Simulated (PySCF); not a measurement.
Computed with delta-SCF UKS SCAN, pcX-2 on the ionised atom, pcseg-1 elsewhere, spin-free X2C (PySCF). Geometries: PBE0-D3(BJ)/def2-SVP; isolated species, one conformer each. Values against the vacuum level.

Problem. Rank by computed C 1s binding energy, lowest first.
A. C2 in `[N:1]#[C:2][CH2:3][SiH2:4][SiH3:5]`
B. C3 in `[BH3-:1][CH:2]=[CH2:3]`
C. C6 in `[CH3:1][O:2][SiH:3]([O:4][CH3:5])[CH:6]1[CH2:7][CH2:8][CH2:9]1`
D. C1 in `[CH3:1][c:2]1[p:3][cH:4][p:5][c:6]([Cl:7])[p:8]1`
E. Carbon in `[NH](C)[GeH2][PH2]`
F. C1 in `[CH3:1][C:2]([CH3:3])([CH3:4])[SiH:5]1[O:6][CH2:7][CH2:8][O:9]1`

Solution. B (284.63 eV), C (289.77 eV), F (290.46 eV), D (291.06 eV), E (291.55 eV), A (292.30 eV).

From the lowest up, the atoms are bonded to: C (double bond) and 2 H in a species of charge -1 (284.63); 2 C, H and Si (289.77); C and 3 H (290.46); C and 3 H (291.06); N and 3 H (291.55); N (triple bond) and C (292.30).

The basis sets have no added diffuse functions, a weakness for anions.

Cost: 6 timed runs behind this (inputs of 9 to 23 atoms) took 10 s to 2.6 min of wall time each (median 78 s), on one thread of Arm Neoverse V1 or Arm Neoverse V2 (where recorded). Some hosts were shared, so the times are rough.
